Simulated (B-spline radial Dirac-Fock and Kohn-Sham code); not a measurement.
## Photoemission from Og at Mg Kα (1253.6 eV), detector at θ = 90°, φ = 0°

System: the free oganesson atom in the configuration [Rn] 5f14 6d10 7s2 7p6 (predicted ground configuration). Calculated with a radial atomic solver, using Dirac-Hartree-Slater photoionisation with a Latter tail; cross sections with all multipoles, angular parameters from the dipole term and its interference with E2. Thresholds are orbital energies of the model. For linearly polarised light dσ/dΩ = σ/(4π) [1 + β P₂(cos θ) + (δ + γ cos²θ) sin θ cos φ], with θ from the polarisation vector and φ the angle between the beam and the projection of the electron momentum on the plane normal to the polarisation. The dipole factor is 1 + βP₂ and the non-dipole term is the rest of the bracket. Open shells are filled statistically over j.

| subshell | threshold (eV) | σ (kb) | β | γ | δ | dipole factor | non-dipole term | dσ/dΩ (kb/sr) |
| --- | --- | --- | --- | --- | --- | --- | --- | --- |
| 5s | 1046.9 | 22.2 | -0.47 | -0.02 | 0.041 | 1.235 | +0.041 | 2.25 |
| 5p1/2 | 927.8 | 17.4 | 0.96 | 0.18 | 0.043 | 0.522 | +0.043 | 0.780 |
| 5p3/2 | 610.0 | 71.0 | 0.05 | 0.15 | 0.098 | 0.973 | +0.098 | 6.05 |
| 5d3/2 | 431.2 | 73.9 | -0.05 | 0.13 | 0.119 | 1.026 | +0.119 | 6.74 |
| 5d5/2 | 387.9 | 129 | 0.73 | 0.33 | 0.055 | 0.633 | +0.055 | 7.06 |
| 5f5/2 | 172.1 | 182 | 0.75 | 0.00 | 0.001 | 0.627 | +0.001 | 9.08 |
| 5f7/2 | 161.8 | 237 | 0.83 | -0.02 | 0.004 | 0.585 | +0.004 | 11.1 |
| 6s | 229.4 | 6.54 | -0.21 | 0.30 | 0.029 | 1.106 | +0.029 | 0.590 |
| 6p1/2 | 181.9 | 3.86 | 0.10 | 0.31 | 0.016 | 0.952 | +0.016 | 0.297 |
| 6p3/2 | 104.3 | 18.8 | 0.41 | 0.32 | 0.041 | 0.794 | +0.041 | 1.25 |
| 6d3/2 | 45.33 | 14.9 | 0.25 | 0.24 | 0.050 | 0.875 | +0.050 | 1.10 |
| 6d5/2 | 37.85 | 24.0 | 1.00 | 0.32 | 0.014 | 0.499 | +0.014 | 0.980 |
| 7s | 30.85 | 1.27 | -0.13 | 0.37 | 0.025 | 1.067 | +0.025 | 0.111 |
| 7p1/2 | 17.89 | 0.591 | 0.03 | 0.42 | 0.002 | 0.986 | +0.002 | 0.0465 |
| 7p3/2 | 7.63 | 2.06 | 0.46 | 0.34 | 0.034 | 0.769 | +0.034 | 0.132 |
